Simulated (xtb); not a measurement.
IPb (SMILES [I][Pb]), doublet, at a GFN2-xTB geometry (such geometries of metal compounds can be far from the true shape) (the spin is typed, not shown lowest). Base run: GFN2-xTB (xtb 6.7.1).

Input for xtb:
```
$ xtb mol.xyz --gfn 2 --chrg 0 --uhf 1 --json

# file mol.xyz
2

Pb    -0.00000000    -0.00000000    -1.09402383
I      0.00000000     0.00000000     1.69264065
```

Variants of this job, named by their change:

| change | ΔE vs base (eV) | SCF cycles | dipole (D) |
|---|---|---|---|
| base | 0.00 | 12 | 7.93 |
| charge = 1; multiplicity = 3 | 14.35 | 12 | - |
| charge = 1; multiplicity = 1 | 10.85 | 16 | - |
| charge = 0; multiplicity = 6 | 15.78 | 12 | 3.29 |
| charge = 0; multiplicity = 4 | 4.80 | 13 | 0.88 |
| charge = -1; multiplicity = 1 | -3.94 | 12 | - |
| charge = 2; multiplicity = 2 | 31.41 | 13 | - |

All states are at the same geometry, so the differences are vertical. In GFN-xTB differences between charges lack an empirical shift and aren't ionisation energies, and spin states lack spin polarisation.
